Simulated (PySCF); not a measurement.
Isomers of C5H13NSi, one GFN2-xTB conformer each. Single-point energies are computed at PBE0/pcSseg-1 (PySCF, gas phase, no added dispersion term), electronic only.

Problem. Rank them by PBE0/pcSseg-1 energy, lowest first (kcal/mol).
A. `[CH3:1][NH:2][Si@H:3]1[CH2:4][C@@H:5]([CH3:6])[CH2:7]1` with C1–N2–Si3–C4 176°, N2–Si3–C4–C5 134°, Si3–C4–C5–C6 -136°, C4–C5–C7–Si3 13°, N2–Si3–C7–C5 -121°
B. `[CH2:1]=[CH:2][C@:3]([CH3:4])([NH2:5])[CH2:6][SiH3:7]` with C1–C2–C3–C4 118°, C2–C3–N5–H -49° and 71°, C2–C3–C6–Si7 156°
C. `C/C=C(/[SiH3])N(C)C`
D. `[CH3:1][CH2:2][N:3]1[CH2:4][CH2:5][CH2:6][SiH2:7]1` with C1–C2–N3–C4 73°, C2–N3–C4–C5 166°, N3–C4–C5–C6 42°, C4–C5–C6–Si7 -35°, C5–C6–Si7–N3 15°
E. `[CH2:1]=[N:2][SiH2:3][C:4]([CH3:5])([CH3:6])[CH3:7]` with C1–N2–Si3–C4 -117°
F. `[CH3:1][C:2]1([SiH2:3][NH2:4])[CH2:5][CH2:6][CH2:7]1` with C1–C2–Si3–N4 66°, C2–Si3–N4–H -46° and 177°, C1–C2–C5–C6 129°, C2–C5–C6–C7 -13°, C5–C6–C7–C2 13°, C1–C2–C7–C6 -130°

Solution. D (0.0), A (6.0), F (10.4), E (17.8), B (30.3), C (39.3).

As drawn, the highest has a C=C bond outside aromatic rings, which the lowest lacks. GFN2-xTB itself gives, in the same order: 0.0, 25.4, 17.9, 29.4, 45.5, 39.6. Both levels put the same isomer lowest; measured from each level's own lowest isomer, the values differ by up to 19.4 kcal/mol (CN[Si@H]1C[C@@H](C)C1: 25.4 against 6.0).

Problem. Which frontier levels, dipoles and rotational constants go with these structures?

Solution. 
```
               SMILES  HOMO (eV, PBE0/pcSseg-1)  LUMO (eV)  dipole (D)     A, B, C (MHz)
       CCN1CCC[SiH2]1                     -6.11       0.84        0.70  3647, 1629, 1289
CN[Si@H]1C[C@@H](C)C1                     -6.50       1.07        1.19  5399, 1078, 1046
     CC1([SiH2]N)CCC1                     -7.21       0.90        1.09  3270, 1574, 1438
    C=N[SiH2]C(C)(C)C                     -6.90      -0.78        1.30  3455, 1365, 1284
 C=C[C@](C)(N)C[SiH3]                     -7.35       0.30        2.09  3715, 1305, 1233
  C/C=C(/[SiH3])N(C)C                     -5.88       0.17        0.82  2306, 1838, 1214
```

Time and hardware: 6 timed runs behind this (PBE0/pcSseg-1 NMR shielding; inputs of 20 atoms) took 29 s to 2.5 min of wall time each (median 55 s), on one thread of Arm Neoverse V1 or Intel Xeon at 2.5 GHz (where recorded). Some hosts were shared, so the times are rough.
